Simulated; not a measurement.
Reaction (ligand exchange at a B–C bond): `B[CH2][SnH2][F]` + `C[NH][ZnH]` → `B[N](C)[ZnH]` + `[CH3][SnH2][F]`

Isolated molecules relaxed with PBE0-D4/def2-TZVP; ΔE leaves out vibrations. CCSD(T)/CBS adds triple-zeta CCSD(T) − MP2 to the extrapolated MP2 energy (def2 sets, frozen cores). DFT in def2-TZVPP. Elements past krypton have def2 core potentials. For Sn outer-core shells are correlated without core-valence functions, which leaves a few kJ/mol of doubt a bond. Scalar relativity is left out up to krypton. One conformer a species, not always the lowest.

`B[CH2][SnH2][F]`:

```xyz
10

B    -1.259    0.552   -0.761
C    -0.561   -0.755   -0.429
Sn    1.020    0.061    0.827
F     2.567   -0.070   -0.311
H    -0.871    1.233   -1.667
H    -2.137    0.967   -0.058
H    -1.067   -1.475    0.215
H     0.035   -1.241   -1.203
H     0.932    1.707    1.249
H     1.341   -0.978    2.137
```

`C[NH][ZnH]`:

```xyz
8

C    -0.789    0.379   -0.643
N     0.450    0.356    0.097
Zn    1.121   -0.977    1.121
H    -0.637    0.509   -1.724
H    -1.330   -0.563   -0.518
H    -1.469    1.176   -0.311
H     0.966    1.215   -0.005
H     1.687   -2.095    1.983
```

`B[N](C)[ZnH]`:

```xyz
10

B    -0.354    1.245   -0.511
N     0.047    0.044    0.049
C    -0.456   -1.241   -0.385
Zn    1.281    0.408    1.379
H     0.131    2.266   -0.070
H    -1.157    1.298   -1.405
H    -1.174   -1.110   -1.201
H     0.350   -1.888   -0.746
H    -0.961   -1.772    0.428
H     2.292    0.749    2.463
```

`[CH3][SnH2][F]`:

Cartesian coordinates in Å:
```
C 0.487 0.529 0.917
Sn -0.532 -0.387 -0.707
F 0.869 -1.241 -1.727
H 0.988 -0.237 1.508
H 1.228 1.227 0.529
H -0.218 1.068 1.551
H -1.248 0.705 -1.805
H -1.573 -1.664 -0.267
```

```json
{"level": "r2SCAN", "ΔE (eV)": "-1.39"}
{"level": "HF/CBS(def2)", "ΔE (eV)": "-1.42"}
```

(1) What does CCSD(T)/CBS give? (Best estimate.)

Largest T1 diagnostic among the species: 0.016.

Results:

(1) The program gave: -1.38 eV. The listed levels differ from it by -0.01, -0.04 eV.

Wall-clock times of runs on species here (8 to 10 atoms): PBE0-D4/def2-TZVPP single point (4 runs), 1.4 to 2.5 s each on 2 to 4 threads; PBE0-D4/def2-TZVP relaxation (4 runs), 16 to 24 s each on 2 to 4 threads; CCSD(T)/def2-TZVPP single point (2 runs), 37 to 64 s each on 2 to 4 threads; PBE0-D4/def2-TZVP vibrational analysis (2 runs), 59 to 89 s each on 2 threads. They ran on various AMD EPYC and Intel Xeon processors (where recorded). Some hosts were shared with other jobs. The program was a development build.
